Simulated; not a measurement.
**Reading a saddle point**

A first-order saddle point of C$_{2}$H$_{7}$BO, singlet, PBE0-D4/def2-TZVP, with one imaginary mode of 222i cm⁻¹:

```
11
angstrom
B 0.0449 -0.7601 -0.5862
C 0.6999 0.7690 -0.3443
H -0.3587 -0.7568 -1.7137
H 0.7541 -1.6461 -0.1986
O -1.4475 -1.0034 0.1798
C -0.9216 -0.1876 0.9687
H 0.0981 1.5864 -0.7433
H 1.1017 1.0576 0.6290
H 1.5658 0.6452 -1.0033
H -1.3234 0.8261 1.0762
H -0.2131 -0.5303 1.7358
```

Basis: def2-TZVPP and def2-QZVPP; cores frozen in the correlated methods. Extrapolation: Hartree–Fock as exp(−7.88 √X), correlation as X^−2.97.

Question: Which contacts change along the imaginary mode, and what lies on either side? (A judgement: the text doesn't fix the answer.)

Answer: The calculation gives: The step is CH₅B ([BH2][CH3]) + CH₂O ([CH2][O]) → C₂H₇BO ([BH2][O][CH2][CH3]), with the molecules in contact on both sides. Shortening one way: B1–O5, C2–C6; lengthening the same way: B1–C2.
| pair | one side (Å) | saddle (Å) | other side (Å) |
| --- | --- | --- | --- |
| B1–O5 | 1.64 | 1.70 | 1.34 |
| C2–C6 | 3.52 | 2.30 | 1.51 |
| B1–C2 | 1.59 | 1.68 | 3.42 |

Question: Which side is lower, and how far does the saddle lie above each? (Judge from chemistry; the value comes from the calculation.)

Answer: By the calculation: The side with B1–O5, C2–C6 short is lower by 41.37 kcal/mol; the saddle lies 64.39 kcal/mol above it and 23.02 kcal/mol above the other (CCSD(T) at an estimated basis limit (MP2 extrapolated from triple and quadruple zeta, plus CCSD(T) − MP2 in triple zeta); electronic energies).

T1 diagnostic: at most 0.016.

Labels in which every atom is bracketed show which atoms are joined, not bond orders.

For scale, one of the runs: CCSD(T)/def2-TZVPP, 222 basis functions, launched by `dft run in.yaml --threads 4 --pin off --events-out ev --progress --plain --max-ram 9574MiB`. The run took 70 s on 4 CPU threads of an Arm Neoverse V1 (shared host), with 3.7 GiB of host memory at its peak.
